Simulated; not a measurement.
Ligand exchange: Cd(CH3)F + C2H6OSn → Cd(CH3)(OH) + C2H5FSn

Gas-phase species: Cd(CH3)F, singlet; C2H6OSn `C[CH2][Sn][OH]`, singlet; Cd(CH3)(OH), singlet; C2H5FSn `C[CH2][Sn][F]`, singlet. The partners trade F for OH: Cd–F and Sn–OH bonds give way to Cd–OH and Sn–F.

Shapes, held fixed at every level: PBE0-D4/def2-TZVP. Flexible molecules stand in one conformer, not always the lowest. Programs: an electronic-structure code. Electronic energies: no zero-point or thermal term.

Task: Estimate ΔE of this reaction.

Result: The highest level, CCSD(T)/def2-TZVPP, gives ΔE = +4.2 kJ/mol; the levels span +1.9 to +5.8. The column of differences is taken from that level and isn't an error. No measured value is set beside it here. For atoms past krypton def2 sets carry core potentials with scalar relativity. Outer-core shells of Cd, Sn are correlated, in sets that cover them unevenly.

```
                level                   kind  ΔE (kJ/mol)  less CCSD(T)/def2-TZVPP
        HF/def2-TZVPP           Hartree–Fock         +3.9                     -0.3
    PBE-D4/def2-TZVPP                    GGA         +5.6                     +1.4
 r2SCAN-D4/def2-TZVPP               meta-GGA         +5.8                     +1.6
  B3LYP-D4/def2-TZVPP          global hybrid         +4.4                     +0.2
r2SCAN0-D4/def2-TZVPP          global hybrid         +5.3                     +1.1
    B2PLYP/def2-TZVPP          double hybrid         +2.9                     -1.3
       MP2/def2-TZVPP    perturbation theory         +1.9                     -2.3
   CCSD(T)/def2-TZVPP  coupled cluster or CI         +4.2                      0.0
```

Run times: 27 timed runs behind this (inputs of 6 to 10 atoms) took 1.2 s to 1.9 min of wall time each (median 4.1 s), on 2 to 4 threads of various AMD EPYC and Arm Neoverse processors (where recorded), plus one NVIDIA H100 GPU for 2 of the runs. Some hosts and some GPUs were shared, and the program was a development build.
